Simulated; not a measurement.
Program: an electronic-structure code.

Input file:

```yaml
crystal:
  periodic: [false, false, false]
  atoms:
    - { symbol: Al, position_ang: [0.058334, -0.204386, 0.133682] }
    - { symbol: F, position_ang: [-0.133872, 0.505722, 1.61958] }
    - { symbol: F, position_ang: [1.553117, -0.152791, -0.581376] }
    - { symbol: F, position_ang: [-1.278193, -0.405432, -0.82638] }
    - { symbol: P, position_ang: [0.220641, -2.917983, 1.063133] }
    - { symbol: H, position_ang: [-0.801474, -2.494933, 0.154921] }
    - { symbol: H, position_ang: [1.291918, -2.310796, 0.333926] }
    - { symbol: H, position_ang: [0.047029, -1.819, 1.964114] }
basis:
  gaussian: { orbitals: def2-SVP }
hamiltonian:
  xc: pbe0
neb:
  order_check: false
  images: 4
  f_tol: 0.05
  max_iterations: 8
  climbing: false
  final_atoms:
    - { symbol: H, position_ang: [-0.0798043, -0.70415333, 2.25459088] }
    - { symbol: H, position_ang: [1.39544493, -3.0929192, 0.20609491] }
    - { symbol: H, position_ang: [-0.73037091, -3.29045348, -0.00122043] }
    - { symbol: P, position_ang: [0.20909404, -2.65036472, 0.85218608] }
    - { symbol: F, position_ang: [-1.33358737, 0.02528388, -0.7202671] }
    - { symbol: F, position_ang: [1.50894008, 0.27211665, -0.48898304] }
    - { symbol: F, position_ang: [-0.11288327, 0.14437666, 1.82777849] }
    - { symbol: Al, position_ang: [0.1006668, -0.50348547, -0.06857981] }
  initial_path: idpp
```

Launched with:

```bash
$ dft run input.yaml --threads 2 --pin off --max-ram 3072MiB --backend cpu --events-out ev --progress --plain --runs-dir out
```

Does this input run?

The input was rejected before any iteration.

```
Error: 8 input errors — fix all and re-run
  1. invalid value for `neb.final_atoms`: atom 0 is H but atom 0 of crystal.atoms is Al — the final endpoint must list the same atoms in the same order
  2. invalid value for `neb.final_atoms`: atom 1 is H but atom 1 of crystal.atoms is F — the final endpoint must list the same atoms in the same order
  3. invalid value for `neb.final_atoms`: atom 2 is H but atom 2 of crystal.atoms is F — the final endpoint must list the same atoms in the same order
  4. invalid value for `neb.final_atoms`: atom 3 is P but atom 3 of crystal.atoms is F — the final endpoint must list the same atoms in the same order
  5. invalid value for `neb.final_atoms`: atom 4 is F but atom 4 of crystal.atoms is P — the final endpoint must list the same atoms in the same order
  6. invalid value for `neb.final_atoms`: atom 5 is F but atom 5 of crystal.atoms is H — the final endpoint must list the same atoms in the same order
  7. invalid value for `neb.final_atoms`: atom 6 is F but atom 6 of crystal.atoms is H — the final endpoint must list the same atoms in the same order
  8. invalid value for `neb.final_atoms`: atom 7 is Al but atom 7 of crystal.atoms is H — the final endpoint must list the same atoms in the same order
```

Time and hardware: the PBE0/def2-SVP path search behind this (8 atoms in its input) lasted 0.02 s of wall time on 2 threads of Arm Neoverse V2. The host was shared, and the program was a development build.
